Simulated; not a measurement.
Reactions of CH6F2O2Si2, SMILES `C[SiH](O)[Si](O)(F)F`.

Calculated with an electronic-structure code (gas phase, PBE0-D4/def2-TZVP geometries, no zero-point term in ΔE). CBS: MP2 limit from def2 TZ/QZ plus the TZ coupled-cluster correction, frozen cores. This one scheme is used for every species. Triplets are unrestricted, without spin–orbit coupling. One conformer a species, not always the lowest.

```tsv
reaction	CCSD/CBS(def2) (kJ/mol)	CCSD(T)/CBS(def2) (kJ/mol)
`C[SiH](O)[Si](O)(F)F` + `C=N` → `C=NC` + `O[SiH2][Si](O)(F)F`	67	67
`C[SiH](O)[Si](O)(F)F` + `N[SiH](O)F` → `C[Si@H](O)N[Si@@H](O)F` + `O[SiH](F)F`	-102	-102
`C[SiH](O)[Si](O)(F)F` + CH₃OH → `CO[SiH](C)O` + `O[SiH](F)F`	-136	-134
`C[SiH](O)[Si](O)(F)F` + `O[SiH3]` → `C[SiH](O)O[SiH3]` + `O[SiH](F)F`	-158	-154
`C[SiH](O)[Si](O)(F)F` → `[CH2]` (triplet) + `O[SiH2][Si](O)(F)F`	476	488
`C[SiH](O)[Si](O)(F)F` + `N[SiH](O)F` → `O[SiH](F)N[Si](O)(F)F` + `C[SiH2]O`	-98	-96
`C[SiH](O)[Si](O)(F)F` + H₂ → `C[SiH2]O` + `O[SiH](F)F`	-40	-35
`C[SiH](O)[Si](O)(F)F` + BH₃ → `B[Si](O)(F)F` + `C[SiH2]O`	6	8
`C[SiH](O)[Si](O)(F)F` → `O[SiH2]C[Si](O)(F)F`	-44	-44
`C[SiH](O)[Si](O)(F)F` → `C[SiH](O)F` + `O[Si]F`	121	122
```

Largest T1 diagnostic: 0.015, for `O[Si]F`.

Wall-clock times of runs on species here: PBE0-D4/def2-TZVP vibrational analysis (13 runs), 0.15 s to 2.1 min each. They ran on 2 threads of AMD EPYC 7R13 or Arm Neoverse V2 (where recorded). Some shared hosts; development build.
